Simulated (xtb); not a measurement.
The xtb input:
```
$ xtb mol.xyz --gfn 0 --uhf 1 --alpb methanol --json

# file mol.xyz
16

C     -2.63976547    -0.71890640    -0.36072929
C     -1.40115394    -1.13608991    -0.07651608
Si    -0.02884822    -0.05590286     0.56748430
O      1.46502206    -0.42122896    -0.00209172
C      2.07250668    -1.66693517    -0.13660589
O     -0.18585370     1.54567283     0.41857635
C      0.27300157     2.38939802    -0.61026395
H     -2.88901294     0.32823208    -0.37991117
H     -3.43262705    -1.40506812    -0.61117153
H     -1.22715998    -2.20654713    -0.03935828
H      2.15672978    -2.16647299     0.83210851
H      3.07155826    -1.50924196    -0.54551187
H      1.50479701    -2.31004468    -0.81367072
H      0.28866065     3.40677451    -0.21857773
H      1.27557955     2.10541813    -0.93099455
H     -0.40553005     2.33924027    -1.46487842
```

### Question
Predict the total energy from GFN0-xTB with ALPB(methanol) (xtb 6.7.1).

### Answer
-21.6720 Eh

### Question
Estimate the partial charges in atom order that GFN0-xTB with ALPB(methanol) returns for this input.

### Answer
C1 -0.35, C2 -0.36, Si3 0.75, O4 -0.55, C5 -0.11, O6 -0.56, C7 -0.08, H8 0.20, H9 0.20, H10 0.18, H11 0.10, H12 0.13, H13 0.10, H14 0.12, H15 0.12, H16 0.11
